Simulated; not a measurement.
Task: Coulomb parameter of the 5f shell of the californium ion Cf2+ in the model configuration [Rn] 5f8 7p2, as a second difference U = [E(n + 0.5) + E(n - 0.5) - 2 E(n)] / (0.5)^2 with all orbitals relaxed. "Bare": the charge of the atom changes with n. "Screened": the 7p shell takes up the change at fixed total charge, which measures U(5f,5f) + U(7p,7p) - 2 U(5f,7p). All-electron calculation, scalar-relativistic Kohn-Sham, PBEsol, spin-unpolarised, spherical densities, point nucleus. Program: a radial shooting solver on a logarithmic mesh with Libxc functionals. Estimate both.

Result: U(bare) = 14.942 eV, U(screened by 7p) = 6.330 eV, against the Slater integral F0(5f,5f) = 22.758 eV with frozen orbitals.

Cost: 5 timed runs behind this took 0.19 s of wall time each, on one thread (processor not recorded).
